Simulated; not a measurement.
Reaction (redistribution): `CO[SiH2]O[SiH](O)F` + `C[BH][AlH2]` → `CO[SiH2][BH][AlH2]` + `CO[SiH](O)F`

Gas-phase electronic energies from the program, PBE0-D4/def2-TZVP geometries. CCSD(T)/CBS adds triple-zeta CCSD(T) − MP2 to the extrapolated MP2 energy (def2 sets, frozen cores). One conformer a species, not always the lowest.

```
             species  CCSD(T)/def2-TZVPP energy (Eh)
`CO[SiH2]O[SiH](O)F`                      -945.76384
       `C[BH][AlH2]`                      -308.36625
`CO[SiH2][BH][AlH2]`                      -673.76973
       `CO[SiH](O)F`                      -580.26884
```

Work out ΔE.

ΔE = (-673.76973) + (-580.26884) − (-945.76384) − (-308.36625) = 0.09152 Eh = +57.4 kcal/mol. CCSD(T)/CBS gives +58.2 kcal/mol.

Largest T1 diagnostic among the species: 0.013.

The D4 term adds +0.8 kcal/mol with B3LYP and +0.5 kcal/mol with PBE0; it sums over pairs of atoms, weighted by their polarisabilities, and B3LYP, whose exchange is more repulsive, gets the larger term. From PBE to PBE0 (25 % exact exchange), in def2-TZVPP and without D4, ΔE moves by +2.5 kcal/mol.

B3LYP here is the variant with VWN-RPA as its local correlation; programs differ in this.

Wall-clock times of runs on species here: PBE0-D4/def2-TZVP vibrational analysis (2 runs), 33 s to 1.8 min each. They ran on 2 to 4 threads of AMD EPYC 9R45 (where recorded). Some shared hosts; development build.
